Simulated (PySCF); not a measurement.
Ranking problems on computed properties.

All species are isolated and taken at one optimised geometry, non-relativistic unless stated. Electronic properties by PySCF.

The conformers computed, where there is a choice (atom-mapped SMILES and torsion angles):
- `[CH3:1][O:2][CH2:3][SiH2:4][O:5][C:6]([CH3:7])=[O:8]`: C1–O2–C3–Si4 180°, O2–C3–Si4–O5 -76°, C3–Si4–O5–C6 176°, Si4–O5–C6–C7 -178°
- `[CH3:1][CH:2]([CH3:3])[C@@H:4]([CH3:5])[C@@H:6]1[CH2:7][SiH2:8]1`: C1–C2–C4–C5 -52°, C2–C4–C6–C7 156°
- `[CH3:1][C:2]#[C:3][C:4]#[C:5][C:6](=[O:7])[O:8][CH2:9][CH3:10]`: C5–C6–O8–C9 -179°, C6–O8–C9–C10 -83°
- `[CH3:1]/[CH:2]=[CH:3]\[P:4](=[S:5])([CH2:6][CH3:7])[CH2:8][CH3:9]`: C2–C3–P4–S5 51°, C3–P4–C6–C7 -73°, C3–P4–C8–C9 180°
- `[CH3:1][C@@H:2]1[CH2:3][C@:4]12[CH2:5][C@@H:6]2[S:7][SiH3:8]`: C5–C6–S7–Si8 -159°
- `[CH3:1][O:2][C@@H:3]1[O:4][C@@H:5]([CH3:6])[Si@@H:7]1[S:8][CH3:9]`: C1–O2–C3–O4 -66°, C5–Si7–S8–C9 -46°
- `[CH:1]#[C:2][SiH2:3][S:4][C:5]([CH3:6])([CH3:7])[CH3:8]`: C2–Si3–S4–C5 73°, Si3–S4–C5–C6 -53°
- `[CH3:1][C:2]#[C:3][SiH2:4][PH:5][SiH2:6][S:7][CH3:8]`: C3–Si4–P5–Si6 -74°, Si4–P5–Si6–S7 -171°, P5–Si6–S7–C8 -46°

The conformers of `N#CCCP1CCOCC1` and `ClC[C+]1CCCC1` aren't listed.

Problem. Rank by smallest rotational constant, highest first (GFN2-xTB).
A. `CC#CC#CC(=O)OCC`
B. `CC(C)[C@@H](C)[C@@H]1C[SiH2]1`
C. `COC[SiH2]OC(C)=O`
D. `CC#CC#CC#N`

Solution. B (0.895 GHz), D (0.789 GHz), C (0.679 GHz), A (0.380 GHz).

Problem. Give the two extremes of that set in cm⁻¹.

Solution. `CC#CC#CC(=O)OCC`: 0.0127 cm⁻¹; `CC(C)[C@@H](C)[C@@H]1C[SiH2]1`: 0.0299 cm⁻¹.

Problem. Rank by dipole moment, highest first (PBE0/pcSseg-1 at GFN2-xTB geometries).
A. `C/C=C\P(=S)(CC)CC`
B. `C(C#CC)#CC#N`
C. `C[C@@H]1C[C@]12C[C@@H]2S[SiH3]`
D. `CO[C@@H]1O[C@@H](C)[Si@@H]1SC`
E. `O=C(OCC)C#CC#CC`

Solution. B (6.51 D), A (4.25 D), E (2.91 D), C (1.65 D), D (1.19 D).

Problem. Rank by HOMO–LUMO gap, lowest first (PBE0/pcSseg-1 at GFN2-xTB geometries).
A. `C#C[SiH2]SC(C)(C)C`
B. `CC#CC#CC#N`
C. `COC[SiH2]OC(C)=O`
D. `N#CCCP1CCOCC1`
E. `S(C)[SiH2]P[SiH2]C#CC`
F. `CC(C)[C@@H](C)[C@@H]1C[SiH2]1`
G. `C1C[C+](CC1)CCl`
H. `CC#CC#CC(=O)OCC`

Solution. H (5.58 eV), B (5.72 eV), G (6.20 eV), E (6.38 eV), A (6.48 eV), F (7.07 eV), D (7.27 eV), C (7.76 eV).

Problem. By how much do the two ends of that ranking differ?

Solution. By 2.18 eV, between `COC[SiH2]OC(C)=O` and `CC#CC#CC(=O)OCC`.

Problem. Rank by HOMO energy, highest first (PBE0/pcSseg-1 at GFN2-xTB geometries).
A. `COC[SiH2]OC(C)=O`
B. `ClC[C+]1CCCC1`
C. `CC(C)[C@@H](C)[C@@H]1C[SiH2]1`
D. `CO[C@@H]1O[C@@H](C)[Si@@H]1SC`

Solution. C (-6.65 eV), D (-6.87 eV), A (-7.55 eV), B (-13.75 eV).

Problem. By how much do the two ends of that ranking differ?

Solution. By 7.10 eV, between `CC(C)[C@@H](C)[C@@H]1C[SiH2]1` and `ClC[C+]1CCCC1`.

Run times: 11 timed runs behind this (PBE0/pcSseg-1 NMR shielding; inputs of 10 to 24 atoms) took 19 s to 2.5 min of wall time each (median 54 s), on one thread of various AMD EPYC, Arm Neoverse and Intel Xeon processors (where recorded). Some hosts were shared with other jobs.
